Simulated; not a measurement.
The numbers below are computed, except where a source is named.
Correlation energies from several functionals, in hartree. Species: As30+ [He] 2s1; Og [Rn] 5f14 6d10 7s2 7p6; Al3+ [Ne]. Level of theory: non-relativistic Kohn-Sham, LDA (Slater exchange, Perdew-Wang correlation), spin-polarised, spherical densities, point nucleus (a radial shooting solver on a logarithmic mesh with Libxc functionals). Every spin shell is full or empty, so the densities are truly spherical. Functionals are evaluated on that one density, not self-consistently.

| functional | As30+ | Og | Al3+ |
|---|---|---|---|
| PW92 | -0.33247 | -12.886 | -0.84839 |
| VWN5 | -0.33329 | -12.934 | -0.85277 |
| PZ | -0.33277 | -12.908 | -0.84552 |
| Chachiyo | -0.32947 | -12.761 | -0.83330 |
| PBE | -0.058856 | -7.8570 | -0.38221 |
| PBEsol | -0.077844 | -8.7228 | -0.45060 |
| PW91 | -0.087523 | -8.3890 | -0.42311 |
| SCAN | -0.062418 | -7.9100 | -0.37215 |
| Tao-Mo | -0.041660 | -7.7208 | -0.34601 |

Cost: 3 timed runs behind this took 0.11 to 0.53 s of wall time each, on one thread (processor not recorded).
